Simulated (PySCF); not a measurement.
Static polarisabilities and like-pair C6 coefficients by linear response at PBE0/def2-SVPD (PySCF, frozen core in the response, non-relativistic, gas phase), PBE0-D3(BJ)/def2-SVP geometries, one conformer each; atomic units unless stated. Spin–orbit coupling is left out although an atom past zinc is present.

| label | species | α | C6 |
| --- | --- | --- | --- |
| P | `C[Se]/C(F)=C/C#N` | 87.9 | 2641 |
| Q | `N#C[C@]1(F)CC[Se]1` | 76.5 | 2318 |
| R | `[SiH3]c1ccncc1` | 90.9 | 2953 |
| S | `[se]1cnc(CF)c1` | 77.6 | 2327 |
| T | `CC1=C(F)[Se]C=N1` | 78.1 | 2350 |
| U | `C=CP(C)C` | 78.6 | 2241 |

Problem. Estimate the unlike-pair coefficients by the rule C6(AB) = 2·C6(AA)·C6(BB) / [C6(AA)·αB/αA + C6(BB)·αA/αB], and compare with the geometric mean, for PQ, PR, PS, PT, QT, QU, RT and RU.

Solution. 
```
pair  combination rule  geometric mean  ratio
  PQ              2468            2474  0.997
  PR              2792            2793  1.000
  PS              2474            2479  0.998
  PT              2487            2491  0.998
  QT              2333            2334  1.000
  QU              2277            2279  0.999
  RT              2632            2634  0.999
  RU              2573            2573  1.000
```

The rule is exact for one-pole polarisabilities and never exceeds the geometric mean; the two meet where both partners have the same effective excitation energy. These unlike-pair values are estimates, not computed integrals.

Run times: 6 timed runs behind this (TDDFT PBE0/def2-SVPD; inputs of 11 to 14 atoms) took 27 to 89 s of wall time each (median 44 s), on one thread of Arm Neoverse N1 or Arm Neoverse V2 (where recorded). Some hosts were shared with other jobs.
